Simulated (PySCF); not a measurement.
A geometry optimisation on W(CO)6, `[O+]#[C-]->[W](<-[C-]#[O+])(<-[C-]#[O+])(<-[C-]#[O+])(<-[C-]#[O+])<-[C-]#[O+]`.

Method: PBE0-D3(BJ)/def2-SVP geometry optimisation, gas phase, def2 core potentials past Kr (PySCF 2.14.0). Start geometry: GFN2-xTB. A driver script takes a list of jobs; this job's settings line and coordinates (Å) are shown.

Input:
```
{"job": {"xc": "PBE0", "basis": "def2-SVP", "d3": "d3bj", "grid": 1, "maxiter": 30, "shake": 0.03, "kind": "geom"}, "charge": 0, "multiplicity": 1}
W      0.061730    -0.077160     0.012250
C     -0.027310    -0.016710     2.003520
O     -0.078710    -0.011510     3.120960
C      0.109490     0.010360    -2.021220
O      0.007440    -0.012110    -3.178930
C      1.999270     0.022910    -0.001240
O      3.176500     0.007520     0.008260
C     -1.963570     0.007180    -0.022930
O     -3.152110     0.001310     0.046090
C     -0.017730     2.002610     0.033030
O     -0.043900     3.137830     0.032020
C      0.028220    -2.007730     0.018730
O     -0.068680    -3.116640    -0.028340
```

Output:
```
step   0  E = -745.93020261  max force = 0.122604
step   1  E = -745.96340864  max force = 0.025548
step   2  E = -745.96498391  max force = 0.011963
step   3  E = -745.96556851  max force = 0.006099
step   4  E = -745.96576063  max force = 0.002925
step   5  E = -745.96579868  max force = 0.000568
step   6  E = -745.96581711  max force = 0.000522
step   7  E = -745.96581877  max force = 0.000371
optimisation converged
```

Energies in Eh; «max force» is the largest Cartesian gradient component in Eh/bohr.

Task: How much energy does the optimisation release, in kcal/mol?

Result: E(step 0) − E(last step) = 0.035616 Eh, which is 22.3 kcal/mol.

In short: final energy -745.96582 Eh after 7 steps; dipole 0.01 D.

Task: Give the final coordinates.

Result: 0.089 Å rms from the input after alignment:
```
atom  x, y, z in Å
W1     0.0029   -0.0042    0.0018
C2    -0.0161   -0.0150    2.0741
O3    -0.0304   -0.0209    3.2159
C4     0.0196    0.0075   -2.0703
O5     0.0295    0.0152   -3.2121
C6     2.0754    0.0020    0.0203
O7     3.2172    0.0053    0.0312
C8    -2.0692   -0.0097   -0.0178
O9    -3.2110   -0.0139   -0.0311
C10    0.0024    2.0678    0.0120
O11   -0.0001    3.2096    0.0177
C12    0.0043   -2.0770   -0.0077
O13    0.0061   -3.2187   -0.0118
```

Time: 2.8 min wall, 4.0 min CPU; peak memory 1.0 GiB. Hardware: 2 threads, Arm Neoverse V1 (aarch64), no GPU, shared host with 32 logical CPUs at a one-minute load of 11.
Labels such as C1 count atoms from 1, the log's own numbers from 0.
